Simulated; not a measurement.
A set of 12 reactions (hydrolysis), with CCSD(T)/CBS values in kJ/mol:

| reaction | ΔE |
| --- | --- |
| `F[Si](Cl)(Cl)O[SiH3]` + H₂O → `O[Si](F)(Cl)O[SiH3]` + HCl | -13.2 |
| `C[Si](O)(O)Cl` + H₂O → `O[Si](O)(O)Cl` + CH₄ | -104.8 |
| `CO/C(O)=C\C(=O)C(F)(F)F` + H₂O → `O=C(O)C(F)(F)F` + `C=C(O)OC` | -22.5 |
| `C[N](C)[Y]([Cl])[N](C)C` + H₂O → `C[N](C)[Y]([OH])[N](C)C` + HCl | 75.1 |
| `[NH2][Ti]([NH2])([OH])[F]` + H₂O → `[NH2][Ti]([NH2])([OH])[OH]` + H–F | 49.3 |
| `F[SiH](F)O[SiH2]Cl` + H₂O → `O[SiH](F)O[SiH2]Cl` + H–F | 36.5 |
| `[CH3][In]([NH2])[SH]` + H₂O → `[NH2][In]([OH])[SH]` + CH₄ | -43.2 |
| `CB(O)C(=N)S` + H₂O → `N=C(O)S` + `CBO` | 33.6 |
| `C=[CH][Zn][SiH3]` + H₂O → `[OH][Zn][SiH3]` + `C=C` | -68.1 |
| `CCC(F)S` + H₂O → `CCC(O)S` + H–F | 1.4 |
| `C#CCCCO` + H₂O → `C#CCO` + `CCO` | 61.0 |
| `C/C=C\C=O` + H₂O → `C/C=C/O` + `C=O` | 75.4 |

Program: an electronic-structure code. Geometries: PBE0-D4/def2-TZVP. ΔE: electronic, gas phase. CBS: MP2 limit from def2 TZ/QZ plus the TZ coupled-cluster correction, frozen cores. This one scheme is used for every species. Double bonds are as drawn, so ΔE can hold a change between cis and trans. Functionals use def2-TZVPP. Elements past krypton have def2 core potentials. For In, Ti, Y outer-core shells are correlated without core-valence functions, which leaves a few kJ/mol of doubt a bond. Scalar relativity is left out up to krypton. One conformer a species, not always the lowest.

Question: Give the mean, mean absolute and largest difference (level minus CCSD(T)/CBS, kJ/mol) for: r2SCAN-D4, PBE0-D4, ωB97X-V, ωB97M-V, B2PLYP, PBE, PBE0, MP2/def2-TZVPP, SCS-MP2/def2-TZVPP, CCSD/def2-TZVPP, MP2/def2-QZVPP, SCS-MP2/def2-QZVPP, HF/CBS(def2), MP2/CBS(def2). (Estimate.)

Answer: The calculation gave: 
| level | mean | mean absolute | largest |
| --- | --- | --- | --- |
| r2SCAN-D4 | -2.8 | 5.9 | -19.2 |
| PBE0-D4 | -0.5 | 5.4 | -15.0 |
| ωB97X-V | -4.1 | 6.8 | -18.5 |
| ωB97M-V | -2.7 | 5.5 | -13.8 |
| B2PLYP | -5.0 | 7.4 | -17.9 |
| PBE | -3.3 | 8.1 | -23.1 |
| PBE0 | -2.5 | 6.4 | -21.1 |
| MP2/def2-TZVPP | -0.7 | 2.6 | 5.2 |
| SCS-MP2/def2-TZVPP | -3.3 | 3.9 | -9.4 |
| CCSD/def2-TZVPP | -3.0 | 4.7 | -8.3 |
| MP2/def2-QZVPP | 0.5 | 2.3 | 6.0 |
| SCS-MP2/def2-QZVPP | -2.1 | 2.6 | -5.7 |
| HF/CBS(def2) | -8.9 | 15.9 | -31.1 |
| MP2/CBS(def2) | 1.4 | 3.0 | 7.9 |

The largest T1 diagnostic in the set is 0.024, for `[NH2][Ti]([NH2])([OH])[OH]` (customary mark 0.02).

CCSD(T)/CBS is a level of theory with its own doubt, and the functionals carry their triple-zeta basis error, so these figures describe this set and don't rank the functionals.

Wall-clock times of runs on species here (2 to 21 atoms): PBE0-D4/def2-TZVPP single point (33 runs), 0.15 to 9.5 s each on 2 to 4 threads, plus one NVIDIA H100 GPU for 4 of the runs; wB97X-V/def2-TZVPP single point (33 runs), 0.4 to 12 s each on 2 to 4 threads, plus one NVIDIA H100 GPU for 4 of the runs; MP2/def2-QZVPP single point (24 runs), 2.7 to 43 s each on 2 to 4 threads, plus one NVIDIA H100 GPU for 4 of the runs; PBE0-D4/def2-TZVP vibrational analysis (28 runs), 0.8 s to 4.7 min each on 2 to 4 threads, plus one NVIDIA H100 GPU for one of the runs. They ran on various AMD EPYC, Arm Neoverse and Intel Xeon processors (where recorded). Some hosts and some GPUs were shared, so the times are rough. The program was a development build.
